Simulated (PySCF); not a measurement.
All values below come from TPSSh-D3(BJ)/def2-TZVP // PBE-D3(BJ)/def2-SVP (PySCF). All species are isolated molecules in the gas phase. One relaxed conformer stands for a flexible species; it need not be the lowest. 

Reference species: [Ti(CH3)2(Br)2] (neutral, multiplicity 1).

The HOMO comes out as -7.67 eV and the coordination number is 4. The charge on the central atom (Mulliken) is 0.97 e and the mean distance from the central atom to its bonded neighbours is 2.197 Å.

Changed species: [Ti(Br)4] (4 of 4 CH3 replaced by Br; the reference has 2 of 4 CH3 replaced by Br).

Task: What does the change do to the HOMO, coordination number, charge on the central atom (Mulliken) and mean distance from the central atom to its bonded neighbours?

Result: the HOMO decreases by 0.48 eV, to -8.15 eV; the coordination number hardly moves; the charge on the central atom (Mulliken) drops by 0.04 e, to 0.93 e; the mean distance from the central atom to its bonded neighbours increases by 0.131 Å, to 2.328 Å.
